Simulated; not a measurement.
Isolated molecules relaxed with PBE0-D4/def2-TZVP; ΔE leaves out vibrations. CCSD(T)/CBS adds triple-zeta CCSD(T) − MP2 to the extrapolated MP2 energy (def2 sets, frozen cores). This one scheme is used for every species. Functionals use def2-TZVPP. For Se outer-core shells are correlated without core-valence functions, which leaves a few kJ/mol of doubt a bond. Scalar relativity is left out up to krypton. Each species was taken in one conformer, which may not be the lowest.

`S[SiH](Cl)[SeH]` + CH₄ → `C[SiH](Cl)[SeH]` + H₂S  (formal exchange of groups at the Si–S bond)

`S[SiH](Cl)[SeH]`:

Z-matrix (Å, degrees):
```
Si
Cl 1 2.049
Se 1 2.263 2 113.6
S 1 2.123 2 104.0 3 -123.2
H 1 1.479 2 107.9 3 115.5
H 3 1.469 1 92.2 2 -69.1
H 4 1.345 1 93.2 2 172.0
```

CH₄:

Cartesian coordinates in Å:
```
C 0.000 0.000 0.000
H 0.734 -0.497 -0.633
H -0.905 -0.605 0.051
H -0.239 0.977 -0.419
H 0.410 0.125 1.002
```

`C[SiH](Cl)[SeH]`:

Cartesian coordinates in Å:
```
C 0.889 0.024 -0.802
Si -0.758 -0.265 0.003
Cl -0.774 -2.187 0.747
Se -1.218 1.265 1.616
H 0.918 1.021 -1.247
H 1.693 -0.054 -0.067
H 1.062 -0.721 -1.582
H -1.893 -0.149 -0.942
H 0.081 1.066 2.274
```

H₂S:

Z-matrix (Å, degrees):
```
S
H 1 1.341
H 1 1.341 2 92.3
```

Problem. Is it downhill or uphill in electronic energy at CCSD(T)/CBS, and by how much? (An estimate is asked.)

Solution. The program gave: Uphill: ΔE = +57.3 kJ/mol.

Problem. What do these levels give: BLYP-D4, r2SCAN-D4, r2SCAN0-D4, ωB97M-V, PBE, PBE0, r2SCANh, r2SCAN0, CAM-B3LYP, LC-ωPBE, MP2/def2-TZVPP, SCS-MP2/def2-QZVPP? (Best estimate.)

Solution. The calculation gave: BLYP-D4 60.7, r2SCAN-D4 60.9, r2SCAN0-D4 59.7, ωB97M-V 55.5, PBE 60.1, PBE0 58.7, r2SCANh 60.2, r2SCAN0 59.4, CAM-B3LYP 53.0, LC-ωPBE 54.1, MP2/def2-TZVPP 59.3, SCS-MP2/def2-QZVPP 58.3 kJ/mol.

Problem. What do rigid-rotor, harmonic-oscillator terms from PBE0-D4/def2-TZVP frequencies (298.15 K, 1 bar) make of the CCSD(T)/CBS value? (Estimate.)

Solution. The program gave: ΔZPE = -7.1 kJ/mol, ΔH = +50.3 kJ/mol, ΔS = 15 J/(mol·K), ΔG = +45.7 kJ/mol.

Largest T1 diagnostic among the species: 0.010.

Leaving LDA and LC-ωPBE aside and taking each functional with its dispersion term where it has one, the values, not all of them listed here, spread over 8.0 kJ/mol, from CAM-B3LYP-D4 to revPBE-D4. LDA lies −3.1 kJ/mol from PBE without D4. The D4 term adds +3.1 kJ/mol with B3LYP and +1.4 kJ/mol with PBE0; it sums over pairs of atoms, weighted by their polarisabilities, and B3LYP, whose exchange is more repulsive, gets the larger term. At CCSD(T), def2-SVP lies −5.2 kJ/mol from the extrapolated value and def2-TZVPP −3.5 kJ/mol.

B3LYP here is the variant with VWN-RPA as its local correlation; programs differ in this.

Wall times of runs on species here (3 to 9 atoms): BLYP-D4/def2-TZVPP single point (4 runs), 0.2 to 2.1 s each on 2 to 4 threads; PBE0-D4/def2-TZVPP single point (4 runs), 0.25 to 3.7 s each on 2 to 4 threads; CCSD(T)/def2-SVP single point (4 runs), 0.15 to 3.7 s each on 2 to 4 threads; LC-wPBE/def2-TZVPP single point (2 runs), 1.6 to 2.8 s each on 4 threads; PBE0-D4/def2-TZVP relaxation (4 runs), 0.6 to 23 s each on 2 to 4 threads; PBE0-D4/def2-TZVP vibrational analysis (4 runs), 1.7 s to 2 min each on 2 to 4 threads. They ran on Arm Neoverse V2 or Intel Xeon Platinum 8581C (where recorded). Some hosts were shared, and the program was a development build.
